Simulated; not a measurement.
Values are calculated unless marked as measured or tabulated.
All-electron atom: Bh in [Rn] 5f14 6d5 7s2.

Code: a radial shooting solver on a logarithmic mesh with Libxc functionals. Model: Dirac Kohn-Sham, PBE, spin-unpolarised, spherical densities, finite nucleus; open shells fill j = l - 1/2 first; Fermi nuclear charge, rms radius 5.97 fm (estimated from 0.836 A^(1/3) + 0.57 fm).

Energy parts (eV):
total: -1137239.37
kinetic: 1547315.09
electron-nucleus: -3079311.69
Hartree: 412192.50
exchange-correlation: -17435.28

Orbitals (lengths in bohr, moments of r in powers of bohr; r(max) is where P^2 peaks):
1s1/2: occ. 2; eigenvalue (eV) -169245.8; <1/r> 166.1; <r> 0.01070; <r^2> 0.0001652; r(max) 0.005945; small-component weight 1.83e-01
2s1/2: occ. 2; eigenvalue (eV) -33631.96; <1/r> 43.79; <r> 0.04394; <r^2> 0.002367; r(max) 0.03779; small-component weight 4.47e-02
2p1/2: occ. 2; eigenvalue (eV) -32691.79; <1/r> 44.12; <r> 0.03454; <r^2> 0.001554; r(max) 0.02538; small-component weight 4.52e-02
2p3/2: occ. 4; eigenvalue (eV) -24301.36; <1/r> 27.22; <r> 0.04705; <r^2> 0.002704; r(max) 0.03652; small-component weight 3.52e-02
3s1/2: occ. 2; eigenvalue (eV) -8885.638; <1/r> 15.53; <r> 0.1157; <r^2> 0.01551; r(max) 0.1081; small-component weight 1.56e-02
3p1/2: occ. 2; eigenvalue (eV) -8433.506; <1/r> 15.52; <r> 0.1074; <r^2> 0.01364; r(max) 0.09875; small-component weight 1.57e-02
3p3/2: occ. 4; eigenvalue (eV) -6426.383; <1/r> 11.02; <r> 0.1297; <r^2> 0.01962; r(max) 0.1204; small-component weight 1.27e-02
3d3/2: occ. 4; eigenvalue (eV) -5717.374; <1/r> 10.92; <r> 0.1108; <r^2> 0.01443; r(max) 0.09142; small-component weight 1.26e-02
3d5/2: occ. 6; eigenvalue (eV) -5355.073; <1/r> 10.19; <r> 0.1171; <r^2> 0.01597; r(max) 0.09685; small-component weight 1.20e-02
4s1/2: occ. 2; eigenvalue (eV) -2463.727; <1/r> 6.637; <r> 0.2487; <r^2> 0.07005; r(max) 0.2393; small-component weight 6.00e-03
4p1/2: occ. 2; eigenvalue (eV) -2246.422; <1/r> 6.548; <r> 0.2446; <r^2> 0.06836; r(max) 0.2338; small-component weight 5.92e-03
4p3/2: occ. 4; eigenvalue (eV) -1685.386; <1/r> 5.015; <r> 0.2859; <r^2> 0.09294; r(max) 0.2739; small-component weight 4.79e-03
4d3/2: occ. 4; eigenvalue (eV) -1345.504; <1/r> 4.846; <r> 0.2780; <r^2> 0.08905; r(max) 0.2601; small-component weight 4.56e-03
4d5/2: occ. 6; eigenvalue (eV) -1250.634; <1/r> 4.585; <r> 0.2894; <r^2> 0.09623; r(max) 0.2707; small-component weight 4.32e-03
4f5/2: occ. 6; eigenvalue (eV) -803.3642; <1/r> 4.362; <r> 0.2696; <r^2> 0.08406; r(max) 0.2230; small-component weight 3.97e-03
4f7/2: occ. 8; eigenvalue (eV) -776.0181; <1/r> 4.265; <r> 0.2749; <r^2> 0.08727; r(max) 0.2275; small-component weight 3.87e-03
5s1/2: occ. 2; eigenvalue (eV) -602.5978; <1/r> 3.047; <r> 0.4974; <r^2> 0.2769; r(max) 0.4805; small-component weight 2.20e-03
5p1/2: occ. 2; eigenvalue (eV) -508.3888; <1/r> 2.941; <r> 0.5080; <r^2> 0.2902; r(max) 0.4868; small-component weight 2.09e-03
5p3/2: occ. 4; eigenvalue (eV) -354.2418; <1/r> 2.345; <r> 0.5920; <r^2> 0.3935; r(max) 0.5641; small-component weight 1.64e-03
5d3/2: occ. 4; eigenvalue (eV) -216.7655; <1/r> 2.134; <r> 0.6345; <r^2> 0.4568; r(max) 0.5883; small-component weight 1.40e-03
5d5/2: occ. 6; eigenvalue (eV) -194.4351; <1/r> 2.026; <r> 0.6613; <r^2> 0.4961; r(max) 0.6112; small-component weight 1.31e-03
6s1/2: occ. 2; eigenvalue (eV) -95.8137; <1/r> 1.305; <r> 1.057; <r^2> 1.246; r(max) 0.9785; small-component weight 5.87e-04
6p1/2: occ. 2; eigenvalue (eV) -64.7499; <1/r> 1.186; <r> 1.148; <r^2> 1.480; r(max) 1.040; small-component weight 4.95e-04
6p3/2: occ. 4; eigenvalue (eV) -37.2279; <1/r> 0.9251; <r> 1.408; <r^2> 2.231; r(max) 1.248; small-component weight 3.29e-04
5f5/2: occ. 6; eigenvalue (eV) -37.0313; <1/r> 1.595; <r> 0.8223; <r^2> 0.7987; r(max) 0.6806; small-component weight 8.55e-04
5f7/2: occ. 8; eigenvalue (eV) -32.9516; <1/r> 1.550; <r> 0.8447; <r^2> 0.8446; r(max) 0.6947; small-component weight 8.17e-04
7s1/2: occ. 2; eigenvalue (eV) -7.0491; <1/r> 0.4358; <r> 2.916; <r^2> 9.671; r(max) 2.459; small-component weight 7.14e-05
6d3/2: occ. 4; eigenvalue (eV) -5.0184; <1/r> 0.6145; <r> 2.129; <r^2> 5.418; r(max) 1.612; small-component weight 1.43e-04
6d5/2: occ. 1; eigenvalue (eV) -3.4353; <1/r> 0.5565; <r> 2.359; <r^2> 6.747; r(max) 1.730; small-component weight 1.17e-04

The highest occupied level is 6d5/2 at -3.435 eV. Summed over all electrons, <r^2> = 84.29 bohr^2, which gives a Langevin (diamagnetic) susceptibility term of -66.8 x 10^-6 cm^3/mol. The electron density at the nucleus is 2.244e+07 e/bohr^3.

Timing: the calculation behind this took 0.22 s on one thread (processor not recorded).
